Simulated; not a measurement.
Correlation energies from several functionals, in hartree. Species: Ra+ [Rn] 7s1; S+ [Ne] 3s2 3p3; Ce4+ [Xe]; Lu2+ [Xe] 4f14 6s1. All-electron calculation, non-relativistic Kohn-Sham, exchange-only PBE, spin-polarised, spherical densities, point nucleus. Program: a radial shooting solver on a logarithmic mesh with Libxc functionals. Every spin shell is full or empty, so the densities are truly spherical. Functionals are evaluated on that one density, not self-consistently.

\begin{tabular}{lrrrr}
functional & Ra+ & S+ & Ce4+ & Lu2+ \\ \hline
PW92 & -9.1456 & -1.1559 & -5.4011 & -7.1375 \\
PZ & -9.1564 & -1.1504 & -5.4021 & -7.1411 \\
PBEsol & -6.0428 & -0.63431 & -3.4145 & -4.6452 \\
P86 & -6.0762 & -0.61383 & -3.4316 & -4.6591 \\
OP (B88) & -4.6411 & -0.56262 & -2.7613 & -3.6524 \\
revTPSS & -5.4435 & -0.56017 & -3.0567 & -4.1720 \\
r2SCAN & -5.4580 & -0.54413 & -3.0341 & -4.2172 \\
B95 & -6.7345 & -0.62881 & -3.7459 & -5.1464 \\
Tao-Mo & -5.2848 & -0.49373 & -2.9273 & -4.0407 \\
\end{tabular}

Run times: 4 timed runs behind this took 0.21 to 0.5 s of wall time each, on one thread (processor not recorded).
